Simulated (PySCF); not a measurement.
Ga(F)2(Cl)(NH3) (ClF2GaH3N), SMILES N.[F][Ga]([F])[Cl] (of its parts, which are bonded in the computed structure), neutral, multiplicity 1.

Coordinates come from a PBE0-D3(BJ)/def2-SVP optimisation. The structure was generated by enumeration; whether it is a known compound was not checked.

Two levels are set side by side: TDDFT-PBE/def2-SVPD (PySCF) and TDDFT-M06-2X/def2-SVPD (PySCF). Vertical, same geometry. The lowest singlet is HOMO→LUMO 99 % with PBE and HOMO→LUMO 74 %, HOMO→LUMO+1 15 % with the other functional; states are paired by order. Differences are taken from unrounded values.

| quantity | TDDFT-M06-2X |
|---|---|
| lowest singlet excitation (eV) | 7.40 |
| lowest triplet excitation (TDA) (eV) | 7.14 |
| first bright state (f over 0.05) (eV) | 7.47 |
| its oscillator strength | 0.07 |

Problem. What does TDDFT-PBE give, and how far is it from TDDFT-M06-2X? (The exact figures need the calculation; the answer reports its results.)

Solution. 
```tsv
quantity	TDDFT-PBE	TDDFT-PBE minus TDDFT-M06-2X
lowest singlet excitation (eV)	5.81	-1.59
lowest triplet excitation (TDA) (eV)	5.65	-1.49
first bright state (f over 0.05) (eV)	6.72	-0.75
its oscillator strength	0.08	0.01
```

Functionals without exact exchange tend to place singlet excitations lower, as here. Differences between two approximate levels are no errors against the true value.

Rough cost on one machine, each run with all the roots and properties that it gave: TDDFT-M06-2X against TDDFT-PBE about 20 times.
